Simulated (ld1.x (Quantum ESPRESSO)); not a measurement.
## calcium: ultrasoft pseudisation with BLYP, scalar-relativistic reference atom.

Input for ld1.x (Quantum ESPRESSO) 7.5:

```
&input
   title='Ca', zed=20., rel=1, dft='BLYP', iswitch=3,
   config='[Ar] 3d0 4s1 4p1',
   nld=3, rlderiv=2.70, eminld=-6.0, emaxld=5.0, deld=0.02
 /
 &inputp
   pseudotype=3, tm=.true., lloc=-1, rcloc=0.35,
   nlcc=.true.,
   which_augfun='PSQ', rmatch_augfun=0.30,
   file_pseudopw='Ca.UPF', file_wfcaegen='ae.wfc', file_wfcncgen='nc.wfc', file_beta='beta', file_chi='chi', file_wfcusgen='us.wfc'
 /
6
3S  1  0   2.00   0.00  2.05  2.50  0.0
4S  2  0   1.00   0.00  2.05  2.50  0.0
3P  2  1   6.00   0.00  0.30  0.35  0.0
4P  3  1   1.00   0.00  0.30  0.35  0.0
3D  3  2   0.00   0.00  1.45  1.70  0.0
3D  3  2   0.00   0.50  1.45  1.70  0.0
 &test
   configts(1)='3s2 3p6 3d0 4s1 4p1'
 /
```

Command:

```bash
ld1.x < Ca.in > Ca.out
```

Resulting log (shortened: banner, matrices, multipoles, cross overlaps and the repeated all-electron block are left out):

```
[... start of the log left out ...]

     s(1S/1S) =  1.000000  <r> =   0.0768  <r2> =    0.0079  r(max) =   0.0500
     s(2S/2S) =  1.000000  <r> =   0.3645  <r2> =    0.1574  r(max) =   0.2987
     s(2P/2P) =  1.000000  <r> =   0.3278  <r2> =    0.1330  r(max) =   0.2477
     s(3S/3S) =  1.000000  <r> =   1.1555  <r2> =    1.5424  r(max) =   0.9918
     s(3P/3P) =  1.000000  <r> =   1.2704  <r2> =    1.9065  r(max) =   1.0427
     s(3D/3D) =  1.000000  <r> =   2.1741  <r2> =    6.4798  r(max) =   1.2577
     s(4S/4S) =  1.000000  <r> =   3.8723  <r2> =   17.2381  r(max) =   3.2520
     s(4P/4P) =  1.000000  <r> =   5.2316  <r2> =   31.9414  r(max) =   4.2282

     ------------------------ End of All-electron run ------------------------

     --------------------- Generating US pseudopotential ---------------------

      Generating local potential from pseudized AE potential:
      Matching radius rcloc =   0.3500

      Local pseudo, rcloc= 0.351 Estimated cut-off energy=   189.19 Ry

      Computing core charge for nlcc:

       r > 0.61 : true rho core
       r < 0.61 : rho core = a sin(br)/r    a=  14.89  b=   4.40

      Integrated core pseudo-charge :   2.68
      Wfc-us  3S rcutus= 2.470  Estimated cut-off energy=     9.39 Ry
      Wfc-us  4S rcutus= 2.470  Estimated cut-off energy=    19.44 Ry
      Wfc-us  3P rcutus= 0.351  Estimated cut-off energy=   743.21 Ry
      l=   1 integral=    0.000006019 r(ikk)     0.398227323

 %%%%%%%%%%%%%%%%%%%%%%%%%%%%%%%%%%%%%%%%%%%%%%%%%%%%%%%%%%%%%%%%%%%%%%%%%%%%%%
     Error in routine compute_chi (1):
     chi too large beyond r_c
 %%%%%%%%%%%%%%%%%%%%%%%%%%%%%%%%%%%%%%%%%%%%%%%%%%%%%%%%%%%%%%%%%%%%%%%%%%%%%%

     stopping ...
```

The run stopped because the function χ = (ε − T − V_loc)φ does not vanish beyond the cutoff radius.

The run took about 0.73 s on one core of a shared server CPU.
